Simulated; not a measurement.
Es7+, configuration [Hg] 5f(5/2: 6, 7/2: 1) 6p(1/2: 2, 3/2: 3) (not the ground configuration).

All-electron calculation, Dirac Kohn-Sham, BLYP, spin-unpolarised, spherical densities, finite nucleus; Fermi nuclear charge, rms radius 5.85 fm (estimated from 0.836 A^(1/3) + 0.57 fm). Program: a radial shooting solver on a logarithmic mesh with Libxc functionals.

Energy parts (hartree):
part                       energy
total                 -33959.4560
kinetic                43407.6336
electron-nucleus      -88999.8435
Hartree                12180.1795
exchange-correlation    -547.4256

Orbitals (lengths in bohr, moments of r in powers of bohr):
| orbital | occ. | eigenvalue (hartree) | <r^2> | small-component weight |
|---|---|---|---|---|
| 1s1/2 | 2 | -5097.188 | 0.0002116 | 1.51e-01 |
| 2s1/2 | 2 | -982.6692 | 0.003075 | 3.62e-02 |
| 2p1/2 | 2 | -951.5785 | 0.002077 | 3.65e-02 |
| 2p3/2 | 4 | -747.6210 | 0.003233 | 2.98e-02 |
| 3s1/2 | 2 | -256.5981 | 0.01996 | 1.26e-02 |
| 3p1/2 | 2 | -242.0598 | 0.01776 | 1.26e-02 |
| 3p3/2 | 4 | -194.1704 | 0.02379 | 1.06e-02 |
| 3d3/2 | 4 | -171.1889 | 0.01768 | 1.05e-02 |
| 3d5/2 | 6 | -161.9156 | 0.01926 | 1.00e-02 |
| 4s1/2 | 2 | -70.87368 | 0.09116 | 4.70e-03 |
| 4p1/2 | 2 | -64.10647 | 0.08994 | 4.60e-03 |
| 4p3/2 | 4 | -51.16012 | 0.1158 | 3.84e-03 |
| 4d3/2 | 4 | -40.43829 | 0.1130 | 3.63e-03 |
| 4d5/2 | 6 | -38.12654 | 0.1209 | 3.45e-03 |
| 4f5/2 | 6 | -24.00216 | 0.1099 | 3.11e-03 |
| 4f7/2 | 8 | -23.36385 | 0.1136 | 3.04e-03 |
| 5s1/2 | 2 | -19.13629 | 0.3729 | 1.63e-03 |
| 5p1/2 | 2 | -16.34627 | 0.3972 | 1.53e-03 |
| 5p3/2 | 4 | -12.99478 | 0.5094 | 1.25e-03 |
| 5d3/2 | 4 | -8.88069 | 0.6104 | 1.04e-03 |
| 5d5/2 | 6 | -8.37464 | 0.6541 | 9.79e-04 |
| 6s1/2 | 2 | -5.55515 | 1.616 | 4.53e-04 |
| 6p1/2 | 2 | -4.63599 | 1.885 | 3.90e-04 |
| 6p3/2 | 3 | -3.94891 | 2.429 | 3.09e-04 |
| 5f5/2 | 6 | -3.78601 | 1.101 | 6.02e-04 |
| 5f7/2 | 1 | -3.70177 | 1.144 | 5.82e-04 |

The highest occupied level is 5f7/2 at -100.73 eV. The electron density at the nucleus is 1.121e+07 e/bohr^3. Summed over all electrons, <r^2> = 35.94 bohr^2, which gives a Langevin (diamagnetic) susceptibility term of -28.5 x 10^-6 cm^3/mol.

The run behind this took 0.18 s (wall time) on one thread (processor not recorded).
